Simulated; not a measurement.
B3LYP has the VWN-RPA correlation part, as in Gaussian. 

Z-matrix (Å, degrees):
```
Si
O 1 1.6812
Si 2 1.6744 1 117.35
O 3 1.6761 2 105.62 1 -56.30
O 3 1.6767 2 105.50 1 55.06
Si 5 1.6771 3 117.12 2 -55.97
O 6 1.6739 5 105.49 3 55.87
O 6 1.6764 7 105.61 1 56.44
Si 8 1.6776 6 116.69 7 -55.46
O 9 1.6720 8 105.55 6 55.06
H 9 1.4644 10 113.48 1 179.87
H 6 1.4644 7 113.27 1 -179.18
H 3 1.4644 2 113.21 1 179.34
C 1 1.8322 2 112.87 3 -178.77
C 14 1.4063 1 120.34 2 -23.25
H 15 1.0928 14 119.69 1 0.77
C 15 1.3963 16 119.87 14 -179.58
H 17 1.0926 15 119.95 16 -0.41
C 17 1.3980 18 120.09 15 -179.74
H 19 1.0929 17 119.94 18 -0.15
C 19 1.3984 20 119.92 17 -179.67
H 21 1.0926 19 120.09 20 0.13
C 21 1.3958 22 119.96 19 -179.74
H 23 1.0930 21 119.67 22 0.43
```
Charge 0, spin multiplicity 1.

Q: Give the dipole moment, HOMO and LUMO at the level B3LYP-D3(BJ)/def2-SVP.

A: 
| Quantity | Value |
|---|---|
| dipole moment | 1.66 D |
| HOMO | -7.33 eV |
| LUMO | -1.10 eV |
